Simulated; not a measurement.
Spin polarisation of the 5f4 shell in the uranium ion U2+. Start: [Rn] 5f(up 2, down 2); electrons of 5f are moved from spin down to spin up, other shells keep equal spins. Method: scalar-relativistic Kohn-Sham, PBE, spin-polarised, spherical densities, finite nucleus; Fermi nuclear charge, rms radius of each element as measured or else 0.836 A^(1/3) + 0.57 fm; computed with a radial shooting solver on a logarithmic mesh with Libxc functionals.

| moment (Bohr magnetons) | E - E(0) (eV) | e(5f up) (eV) | e(5f down) (eV) | 6p down minus up (eV) | 6s down minus up (eV) |
|---|---|---|---|---|---|
| 0 | 0.000 | -13.375 | -13.375 | 0.000 | 0.000 |
| 1 | -0.126 | -13.611 | -13.107 | 0.443 | 0.545 |
| 2 | -0.505 | -13.816 | -12.807 | 0.887 | 1.091 |
| 3 | -1.136 | -13.988 | -12.473 | 1.334 | 1.639 |
| 4 | -2.020 | -14.126 | -12.106 | 1.785 | 2.188 |

At moment 4 the spin-polarisation energy is -2.020 eV and the 5f exchange splitting 2.020 eV, that is 0.505 eV per Bohr magneton; E = -I m^2/4 would give I = 0.505 eV.

Time and hardware: 5 timed runs behind this needed 0.42 s of wall time each, on one thread (processor not recorded).
